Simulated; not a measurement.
Trial structure: TiH3(CH3), start shape: trigonal monopyramidal, C at the apex.

```xyz
8

Ti     0.0000     0.0000    -1.3029
C      0.0000     0.0000     1.0300
H     -1.0275     0.0000     1.3938
H      0.5137    -0.8898     1.3938
H      0.5137     0.8898     1.3938
H      1.8881     0.0000    -1.3029
H     -0.9440     1.6351    -1.3029
H     -0.9440    -1.6351    -1.3029
```
Charge 0, spin multiplicity 1.

Task: Where does a relaxation with PBE/def2-TZVP, restricted as run take it?

Result: After 7 energy evaluations the energy has fallen by 25.0 kcal/mol and the intended bonds are there, in a shape that is tetrahedral. The end point (C3v): first-order saddle, 117i cm⁻¹. The lowest imaginary mode is the torsion about the Ti–C bond: the methyl hydrogens (H3, H4, H5) turn against those on Ti (H6, H7, H8). The symmetry of the start probably held the run here.
Followed downhill from there, the structure relaxes by a further 0.66 kcal/mol and now the bonds are those of the previous point, in a shape that is tetrahedral (now against before: another conformation, H–C–Ti–H torsions 0/120° against 60°). The end point (C3v): minimum.

Final geometry:
```xyz
8

Ti     0.0000     0.0000    -0.9469
C      0.0000     0.0000     1.0816
H     -0.7698     0.7064     1.4372
H     -0.2268    -1.0200     1.4373
H      0.9968     0.3135     1.4373
H      1.5611     0.4853    -1.4819
H     -1.2009     1.1089    -1.4823
H     -0.3604    -1.5943    -1.4824
```

Bonds are judged by distance (1.2 times the sum of covalent radii, 1.32 for bridging hydrogen, 1.5 where pieces are held stiffly; atoms across a flat four-ring of two O, N, S or halogen bridges, and doubly bridged s-block atoms, are not joined).
